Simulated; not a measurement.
Reactions of C₃H₇FMg, SMILES `C[CH](C)[Mg][F]`.

Calculated with an electronic-structure code (gas phase, PBE0-D4/def2-TZVP geometries, no zero-point term in ΔE). CCSD(T)/CBS adds triple-zeta CCSD(T) − MP2 to the extrapolated MP2 energy (def2 sets, frozen cores). This one scheme is used for every species. DFT in def2-TZVPP. Triplets are unrestricted, without spin–orbit coupling. For Ge, Mg outer-core shells are correlated without core-valence functions, which leaves a few kJ/mol of doubt a bond. Scalar relativity is left out up to krypton. Each species was taken in one conformer, which may not be the lowest.

| reaction | MP2/CBS(def2) (eV) | ωB97M-V (eV) | PBE-D4 (eV) |
| --- | --- | --- | --- |
| `C[CH](C)[Mg][F]` → `C[CH2][Mg][F]` + `[CH2]` (triplet) | 4.54 | 4.41 | 4.46 |
| `C[CH](C)[Mg][F]` + HCl → `C[CH](C)[Mg][Cl]` + H–F | -0.27 | -0.23 | -0.19 |
| `C[CH](C)[Mg][F]` + `O[SiH3]` → `[F][Mg][O][SiH3]` + `CCC` | -2.06 | -1.96 | -1.82 |
| `C[CH](C)[Mg][F]` + H₂ → `C[CH2][Mg][F]` + CH₄ | -0.78 | -0.84 | -0.80 |
| `C[CH](C)[Mg][F]` + NH₃ → `C[CH](C)[Mg][NH2]` + H–F | 1.31 | 1.36 | 1.35 |
| `C[CH](C)[Mg][F]` + `C[O][Ge]([OH])([O]C)[O]C` → `C[O][Ge]([O]C)([O]C)[O]C` + `C[CH2][Mg][F]` | 0.53 | 0.44 | 0.46 |
| `C[CH](C)[Mg][F]` + `O[SiH2]OC=S` → `CC(=S)O[SiH2]O` + `C[CH2][Mg][F]` | -0.35 | -0.37 | -0.34 |
| `C[CH](C)[Mg][F]` + `CC(C)(C)C` → `CC(C)CC(C)(C)C` + `[F][MgH]` | 0.10 | 0.03 | 0.14 |
| `C[CH](C)[Mg][F]` + `CCC` → `C[CH](C)[Mg][CH](C)C` + H–F | 2.40 | 2.46 | 2.35 |
| `C[CH](C)[Mg][F]` + H₂ → `C[CH](C)[MgH]` + H–F | 1.87 | 1.72 | 1.71 |

(1) Give the CCSD(T)/CBS values in the same order. (An estimate is asked.)

Largest T1 diagnostic: 0.016, for `O[SiH2]OC=S`.

Results:

(1) The calculation gave: 4.40, -0.26, -2.03, -0.82, 1.30, 0.47, -0.34, 0.07, 2.37, 1.76 eV.

Wall-clock times of runs on species here (2 to 26 atoms): PBE-D4/def2-TZVPP single point (22 runs), 0.1 to 15 s each on 2 to 6 threads, plus one NVIDIA H100 GPU for 6 of the runs; PBE0-D4/def2-TZVP vibrational analysis (16 runs), 0.15 s to 5.2 min each on 2 to 4 threads. They ran on various AMD EPYC, Arm Neoverse and Intel Xeon processors (where recorded). Some hosts and some GPUs were shared, so the times are rough. The program was a development build.
